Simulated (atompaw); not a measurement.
## tantalum (Ta): PAW (atompaw) pseudisation with PBE, scalar-relativistic reference atom.

tantalum, PAW, made with atompaw 4.2.0.5 (PBE, scalar-relativistic). Core [Kr] 4d10 4f14, reference 5s2 5p6 5d3 6s2 6p0. Waves: 5s (bound): rc 1.35 bohr; 6s (bound): rc 1.85 bohr; 5p (bound): rc 1.75 bohr; 6p (bound, empty): rc 2.05 bohr; 5d (bound): rc 0.70 bohr; 5d channel at 0.25 Ry: rc 2.05 bohr. Local part: troulliermartins scheme with l = 3 at -0.5 Ry, radius 1.90 bohr. Core correction: smooth core density matched at 1.65 bohr. Augmentation charge: besselshape compensation charge, radius 1.90 bohr; PAW radius 2.05 bohr; waves and projectors: modrrkj vanderbiltortho.

All-electron outer shells of the reference configuration (PBE, scalar-relativistic, ld1.x):

```json
{"shell": "4d", "level (eV)": "-222.19", "outermost node (bohr)": "0.22", "outermost maximum (bohr)": "0.46"}
{"shell": "5s", "level (eV)": "-73.00", "outermost node (bohr)": "0.54", "outermost maximum (bohr)": "0.98"}
{"shell": "5p", "level (eV)": "-39.40", "outermost node (bohr)": "0.58", "outermost maximum (bohr)": "1.13"}
{"shell": "4f", "level (eV)": "-24.70", "outermost node (bohr)": "–", "outermost maximum (bohr)": "0.44"}
{"shell": "6s", "level (eV)": "-5.44", "outermost node (bohr)": "1.32", "outermost maximum (bohr)": "2.78"}
{"shell": "5d", "level (eV)": "-3.59", "outermost node (bohr)": "0.65", "outermost maximum (bohr)": "1.58"}
{"shell": "6p", "level (eV)": "-1.39", "outermost node (bohr)": "1.60", "outermost maximum (bohr)": "3.89"}
```

Problem. Does the generator finish with these settings?

Solution. No. atompaw 4.2.0.5 stopped with "atompaw: The overlap operator has at least one negative eigenvalue!": the overlap operator built from these waves and projectors is not positive definite.

Cost: the atompaw run behind this lasted 22 s of wall time on one thread (processor not recorded).
